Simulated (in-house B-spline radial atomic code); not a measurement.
## Two electrons outside the [Xe] 4f14 5d10 core: the radon ion Rn⁶⁺

Computed with an all-electron radial atomic-structure program (B-spline basis): configuration interaction (CI) of the two valence electrons in the field of the frozen Dirac-Fock core, alone and with many-body perturbation theory for the core (screened one- and two-electron correlation potentials), Breit and QED terms; no-pair Dirac Hamiltonian, finite nucleus. Labels give the configuration (outer n counted up each series) and the leading LS term, or the jj pair where no LS term holds 70 %.

Excitation energies (cm⁻¹):

| level | purity of the LS term | CI alone | CI + MBPT + Breit + QED | Landé g of the LS mixture |
| --- | --- | --- | --- | --- |
| 6s2 1S0 | 0.999 | 0 | 0 | - |
| 6s6p 3P°0 | 1.0 | ? | ? | ? |
| 6s6p 3P°1 | 0.862 | 103216 | 108943 | 1.43 |
| 6s6p 3P°2 | 1.0 | ? | ? | ? |
| 6s6p 1P°1 | 0.86 | 173238 | 174330 | 1.07 |
| 6p2 3P0 | 0.777 | 231779 | 235492 | - |

(1) Where does 6s6p 3P°2 lie?

(2) Where does 6s6p 3P°0 lie?

(3) What is the first ionisation energy?

Some electric-dipole lines (reduced elements in atomic units, length form; vacuum wavelengths from the computed energies):

```tsv
upper	lower	D bare (size)	D with core polarisation (size)	λ (nm)	A (s⁻¹)
6s6p 3P°1	6s2 1S0	0.839	0.675	91.791	4e+08
6s6p 1P°1	6s2 1S0	2.17	1.78	57.362	1.1e+10
6p2 3P0	6s6p 3P°1	1.41	1.14	79.021	5.3e+09
```

Weak lines are less accurate than strong ones.

Results:

(1) 143027 cm⁻¹ in CI alone and 151442 cm⁻¹ with all corrections; g = 1.50.

(2) 94311 cm⁻¹ in CI alone and 101125 cm⁻¹ with all corrections.

(3) 90.68 eV to the 6s1/2 state of the next ion (88.597 eV from CI alone). NIST lists 88 ± 2 eV (tabulated theory).

Run time: the calculation behind this took 2.9 min of wall time on one thread (processor not recorded).
